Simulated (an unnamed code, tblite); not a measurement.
Cost and result up the ladder for W(CNMe)(CO)5 (C7H3NO5W) (17 atoms). Charge 0, multiplicity 1. Geometry: r2SCAN-D4/def2-SVP.

```xyz
17

W    -0.301    0.771   -0.856
C     0.236   -0.607    0.673
N     0.534   -1.370    1.519
C     0.890   -2.281    2.530
H    -0.001   -2.823    2.884
H     1.340   -1.747    3.381
H     1.618   -3.011    2.145
C    -0.819    2.103   -2.331
O    -1.110    2.850   -3.159
C    -1.562    1.736    0.470
O    -2.264    2.273    1.208
C     0.964   -0.205   -2.169
O     1.668   -0.748   -2.901
C    -1.852   -0.475   -1.423
O    -2.715   -1.168   -1.739
C     1.254    2.006   -0.276
O     2.120    2.694    0.047
```

The unnamed code on 4 threads of Arm Neoverse V2 on a shared host; xTB runs through tblite. Times are rough, summed over both states, and most runs start from the orbitals of an earlier one. PBE0-D4/def2-TZVP serves as the yardstick here, not as an exact answer. Differences are given only for rows in sets of like size (and for xTB, whose basis is part of the method), since another set adds its own error. The other state is a triplet at its own geometry.

In the def2 sets W takes a core potential; there is no spin–orbit coupling. The xTB rows come from tblite. B3LYP takes the VWN-RPA correlation. Correlated methods freeze 13 core orbitals; core or outer-core shells of W are correlated, in sets that lack core-valence functions. The rows differ in basis, and correlated rows in double-zeta sets carry the largest basis error.

Second-order perturbation terms are unreliable where d shells bring near-degenerate states, and here MP2/def2-SVP lies more than 0.4 eV from the median of the functionals without such a term.

Correlated methods converge slowly with the basis, most of all in double-zeta sets.

xTB has no spin-polarisation term.

```json
{"level": "GFN2-xTB", "functions": "64", "triplet − singlet (eV)": "2.67", "difference from PBE0-D4/def2-TZVP (eV)": "-0.27", "remarks": "–"}
{"level": "r2SCAN-D4/def2-TZVP", "functions": "461", "triplet − singlet (eV)": "2.86", "difference from PBE0-D4/def2-TZVP (eV)": "-0.08", "remarks": "–"}
{"level": "r2SCANh-D4/def2-TZVP", "functions": "461", "triplet − singlet (eV)": "2.87", "difference from PBE0-D4/def2-TZVP (eV)": "-0.07", "remarks": "–"}
{"level": "B3LYP-D4/def2-TZVP", "functions": "461", "triplet − singlet (eV)": "2.89", "difference from PBE0-D4/def2-TZVP (eV)": "-0.05", "remarks": "–"}
{"level": "MP2/def2-SVP", "functions": "229", "triplet − singlet (eV)": "3.97", "difference from PBE0-D4/def2-TZVP (eV)": "–", "remarks": "test for broken spin undecided (singlet)"}
{"level": "PBE0-D4/def2-TZVP", "functions": "461", "triplet − singlet (eV)": "2.94", "difference from PBE0-D4/def2-TZVP (eV)": "0.00", "remarks": "–"}
{"level": "PBE-D4/def2-TZVP (with forces)", "functions": "461", "triplet − singlet (eV)": "2.88", "difference from PBE0-D4/def2-TZVP (eV)": "-0.06", "remarks": "–"}
{"level": "GFN1-xTB", "functions": "67", "triplet − singlet (eV)": "3.26", "difference from PBE0-D4/def2-TZVP (eV)": "0.32", "remarks": "–"}
```

Problem. Estimate how long each takes.

Solution. MP2/def2-SVP 28 s; PBE-D4/def2-TZVP (with forces) 36 s; r2SCAN-D4/def2-TZVP 71 s; B3LYP-D4/def2-TZVP 71 s; PBE0-D4/def2-TZVP 75 s; r2SCANh-D4/def2-TZVP 1.7 min. On shared hardware such times vary by a factor of up to 3.
